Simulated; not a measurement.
Harmonic frequencies (cm⁻¹) at PBE0-D4/def2-TZVP from the program: 102, 186, 257, 312, 361, 545, 672, 682, 691, 756, 894, 947, 1037, 1048, 1188, 1242, 1319, 1353, 1453, 1462, 2239, 2701, 3042, 3078, 3092, 3135, 3482.

Each molecule was computed in one conformer, which needn't be the lowest.

Task: Which molecule is it?
A. `C=C1CCS1`
B. `C#CCCS`
C. `C=C(C)C=S`
D. `CC1BOB1`

Result: B.

Wall times of runs on species here: PBE0-D4/def2-TZVP vibrational analysis (4 runs), 78 s to 3 min each. They ran on 2 to 4 threads of Intel Xeon at 2.8 GHz (where recorded). Some shared hosts; development build.
